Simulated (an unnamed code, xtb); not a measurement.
# Relaxing a trial structure of CH2F2Si+

The starting geometry of this gas-phase doublet has its atoms placed at random.

```xyz
6

C    -0.5020    1.2927    0.7546
F     1.2870   -0.9997   -0.7785
F    -0.8916   -1.4860   -0.0709
Si   -0.5306   -0.3938   -1.1402
H     0.3659    1.5048    0.3914
H    -0.1125    0.7476    1.6095
```

Question: Guess where an optimisation with r2SCAN-D4/def2-SVP ends from this start.

Answer: It ends as `[CH2][Si+](F)F`. Distances that change by over a tenth: C1–H5 (0.96 → 1.10 Å). Contacts that close: C1–Si4 (2.54 → 1.78 Å), F2–Si4 (1.95 → 1.56 Å).

The energy falls by 6.62 eV over 10 steps:

| step | E − E(last) (eV) |
| --- | --- |
| 1 | 6.616 |
| 2 | 4.068 |
| 3 | 2.553 |
| 4 | 1.440 |
| 5 | 0.746 |
| 6 | 0.236 |
| 7 | 0.058 |
| 8 | 0.005 |
| 9 | 0.000 |
| 10 | 0.000 |

Final geometry (Å):

```yaml
atoms:
  - { symbol: C, position_ang: [-0.0879, 0.9344, 0.6661] }
  - { symbol: F, position_ang: [0.9967, -0.7816, -1.4541] }
  - { symbol: F, position_ang: [-1.0435, -1.7367, -0.0824] }
  - { symbol: Si, position_ang: [-0.0439, -0.5557, -0.3089] }
  - { symbol: H, position_ang: [0.6247, 1.7487, 0.4785] }
  - { symbol: H, position_ang: [-0.8298, 1.0566, 1.4666] }
```

From the same start GFN2-xTB reaches the same bonding as this run.

From so rough a start the end depends on the optimiser's path, so another program may land elsewhere. The end wasn't checked by frequencies. Open shells are spin-unrestricted. Run with the unnamed code, 2.5 min on 1 thread of AMD EPYC (Zen 3), with other jobs on the host.
